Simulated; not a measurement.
The numbers are results of B3LYP-D3(BJ)/def2-SVP, not measurements. Gas-phase values, no solvent. One relaxed conformer stands for a flexible species; it need not be the lowest. B3LYP has the VWN-RPA correlation part, as in Gaussian.  In the def2 sets, heavy atoms carry core potentials.

Reference species: adamantane-like cage (HSn)3(methylSn)O6 (neutral, multiplicity 1).

- HOMO–LUMO gap: 5.72 eV
- HOMO: -7.70 eV
- LUMO: -1.98 eV

Changed species: adamantane-like cage (HSn)3(allylSn)O6 (Y = allyl; the reference has Y = methyl).

Problem. What does the change do to the HOMO–LUMO gap, HOMO and LUMO?

Solution. the HOMO–LUMO gap decreases by 0.69 eV, to 5.03 eV; the HOMO increases by 0.62 eV, to -7.08 eV; the LUMO drops by 0.07 eV, to -2.05 eV.
